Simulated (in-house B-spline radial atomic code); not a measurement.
Inner levels of darmstadtium as electrons are removed. A shift is the extra binding of the orbital against the neutral atom ([Rn] 5f14 6d3/2(4) 6d5/2(5) 7s1). The density at the nucleus is averaged over the nuclear charge. Computed with a radial B-spline atomic code at the basis-set limit: Dirac-Hartree-Fock, jj configuration that fills j = l - 1/2 first, finite nuclei.

For ions that NIST doesn't list, the configuration is carried over from the isoelectronic series.

A number in brackets counts the electrons of a j subshell.

```
  ion                                  configuration  shift of 2p3/2 (eV)  shift of 1s1/2 (eV)  shift of 3s1/2 (eV)  radius of 2p3/2 (bohr)  radius of 1s1/2 (bohr)  radius of 3s1/2 (bohr)  Σ<r²> (bohr²)  change of density at nucleus (bohr⁻³)
Ds15+                         [Rn] 5f5/2(6) 5f7/2(3)               312.62               308.75               314.25                0.045583                0.010168                 0.11023         23.309                                 6358.4
Ds16+                         [Rn] 5f5/2(6) 5f7/2(2)                    ?                    ?                    ?                       ?                       ?                       ?              ?                                      ?
Ds17+                         [Rn] 5f5/2(6) 5f7/2(1)               383.99               378.45               386.75                0.045584                0.010168                 0.11022         21.413                                   8861
Ds18+                                  [Rn] 5f5/2(6)                    ?                    ?                    ?                       ?                       ?                       ?              ?                                      ?
Ds19+                                  [Rn] 5f5/2(5)               459.88                452.5               463.74                0.045585                0.010168                 0.11022         19.704                                  11605
Ds20+                                  [Rn] 5f5/2(4)                499.6               491.23               503.96                0.045586                0.010168                 0.11022         18.911                                13075.1
Ds21+  [Xe] 4f14 5d10 5f5/2(6) 5f7/2(2) 6s2 6p1/2(1)               489.28                489.2               488.48                0.045581                0.010168                 0.11022         15.692                                 9533.8
Ds22+           [Xe] 4f14 5d10 5f5/2(6) 5f7/2(2) 6s2               521.65               523.46               519.93                 0.04558                0.010168                 0.11021         14.671                                 7693.7
Ds23+           [Xe] 4f14 5d10 5f5/2(6) 5f7/2(1) 6s2                    ?                    ?                    ?                       ?                       ?                       ?              ?                                      ?
Ds24+                    [Xe] 4f14 5d10 5f5/2(6) 6s2               602.81               603.31               601.91                0.045581                0.010168                 0.11021         13.355                                10325.4
```

**Question.** Fill in the row of Ds16+.

**Answer.** shift of 2p3/2 (eV): 347.82; shift of 1s1/2 (eV): 343.13; shift of 3s1/2 (eV): 350.01; radius of 2p3/2 (bohr): 0.045583; radius of 1s1/2 (bohr): 0.010168; radius of 3s1/2 (bohr): 0.11022; Σ<r²> (bohr²): 22.337; change of density at nucleus (bohr⁻³): 7586.4.

**Question.** Fill in the row of Ds18+.

**Answer.** shift of 2p3/2 (eV): 421.12; shift of 1s1/2 (eV): 414.7; shift of 3s1/2 (eV): 424.46; radius of 2p3/2 (bohr): 0.045584; radius of 1s1/2 (bohr): 0.010168; radius of 3s1/2 (bohr): 0.11022; Σ<r²> (bohr²): 20.533; change of density at nucleus (bohr⁻³): 10181.1.

**Question.** Fill in the row of Ds23+.

**Answer.** shift of 2p3/2 (eV): 561.77; shift of 1s1/2 (eV): 562.94; shift of 3s1/2 (eV): 560.46; radius of 2p3/2 (bohr): 0.045581; radius of 1s1/2 (bohr): 0.010168; radius of 3s1/2 (bohr): 0.11021; Σ<r²> (bohr²): 13.999; change of density at nucleus (bohr⁻³): 8987.2.

Time and hardware: 11 timed runs behind this took 0.84 to 1.9 s of wall time each (median 1.4 s), on one thread (processor not recorded).
